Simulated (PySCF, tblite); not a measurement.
Isomers of C7H13OP. Computed values, GFN2-xTB/tblite, gas phase, harmonic and unscaled. This tight-binding method is rough: wavenumbers can miss measured ones by several per cent, in bad cases by 10 to 20. Modes of hydrogen on phosphorus can be 10 to 20 % off. One conformer each.

Electronic energies: PBE0/pcSseg-1 single points on the GFN2-xTB geometries (PySCF, gas phase).

```tsv
SMILES	electronic energy, lowest = 0 (kJ/mol)
CC[P@]1(=O)CCC=C1C	54.6
CC#C[P@@](C)(=O)C(C)C	182.8
CC#CP(=O)(CC)CC	186.3
C=C(C)[P@@]1(=O)C[C@@H]1CC	214.5
CCC1=C(OC)CPC1	186.2
O=[P@]12CCC[C@H]1CCC2	0.0
C#CC[P@@H](=O)C(C)(C)C	249.8
C=CCP1CCOCC1	200.2
```

Question: How do GFN2-xTB zero-point energies change the relative energies?

Answer: 
| SMILES | ZPE (kJ/mol) | of it from modes above 1550 cm⁻¹ | electronic (kJ/mol) | with ZPE, lowest = 0 (kJ/mol) | lowest mode (cm⁻¹) | rings |
| --- | --- | --- | --- | --- | --- | --- |
| O=[P@]12CCC[C@H]1CCC2 | 496.4 | 231.5 | 0.0 | 0.0 | 88 | 2 |
| CC[P@]1(=O)CCC=C1C | 483.2 | 243.0 | 54.6 | 41.4 | 67 | 1 |
| CC#C[P@@](C)(=O)C(C)C | 473.8 | 247.8 | 182.8 | 160.2 | 32 | 0 |
| CCC1=C(OC)CPC1 | 479.5 | 236.9 | 186.2 | 169.2 | 38 | 1 |
| CC#CP(=O)(CC)CC | 475.0 | 247.2 | 186.3 | 164.8 | 15i | 0 |
| C=CCP1CCOCC1 | 483.1 | 240.9 | 200.2 | 186.8 | 47 | 1 |
| C=C(C)[P@@]1(=O)C[C@@H]1CC | 479.0 | 246.1 | 214.5 | 197.0 | 32 | 1 |
| C#CC[P@@H](=O)C(C)(C)C | 470.6 | 244.8 | 249.8 | 224.0 | 30 | 0 |

The zero-point energies span 25.8 kJ/mol, from `C#CC[P@@H](=O)C(C)(C)C` to `O=[P@]12CCC[C@H]1CCC2`. Slightly imaginary modes are left out of the zero-point energy: `CC#CP(=O)(CC)CC` 15.4i cm⁻¹. The lowest isomer stays, but the order above it changes.

Question: And how do the electronic energies of GFN2-xTB itself compare?

Answer: `O=[P@]12CCC[C@H]1CCC2` 0.0; `CC[P@]1(=O)CCC=C1C` 97.9; `CC#C[P@@](C)(=O)C(C)C` 221.7; `CCC1=C(OC)CPC1` 256.4; `CC#CP(=O)(CC)CC` 229.1; `C=CCP1CCOCC1` 307.7; `C=C(C)[P@@]1(=O)C[C@@H]1CC` 269.9; `C#CC[P@@H](=O)C(C)(C)C` 233.9 kJ/mol, lowest = 0. Against the energies above, taken from the same isomer `O=[P@]12CCC[C@H]1CCC2`, the largest difference is 107.5 kJ/mol.

Question: What do entropy and thermal enthalpy add at 298.15 K and 1 bar (rigid rotor, harmonic oscillator, one conformer each)?

Answer: 
```
                    SMILES  point group  symmetry number  S (J/(mol K))  H − H(0) (kJ/mol)  ZPE + H − H(0) − TS (kJ/mol)
     O=[P@]12CCC[C@H]1CCC2           C1                1          375.2              25.01                         409.6
        CC[P@]1(=O)CCC=C1C           C1                1          424.8              31.37                         387.9
     CC#C[P@@](C)(=O)C(C)C           C1                1          477.0              36.97                         368.6
            CCC1=C(OC)CPC1           C1                1          429.6              30.79                         382.2
              C=CCP1CCOCC1           C1                1          414.2              29.08                         388.6
C=C(C)[P@@]1(=O)C[C@@H]1CC           C1                1          445.3              33.06                         379.3
    C#CC[P@@H](=O)C(C)(C)C           C1                1          449.5              34.56                         371.2
```

Not tabulated: `CC#CP(=O)(CC)CC` (lowest mode only 15i cm⁻¹).

Wall times with 22 atoms in the input, where recorded: PBE0/pcSseg-1 NMR shielding in PySCF (8 runs), 49 s to 2.9 min each. They ran on one thread of various Arm Neoverse processors (where recorded). The times give a sense of scale. Some hosts were shared, so the times are rough.
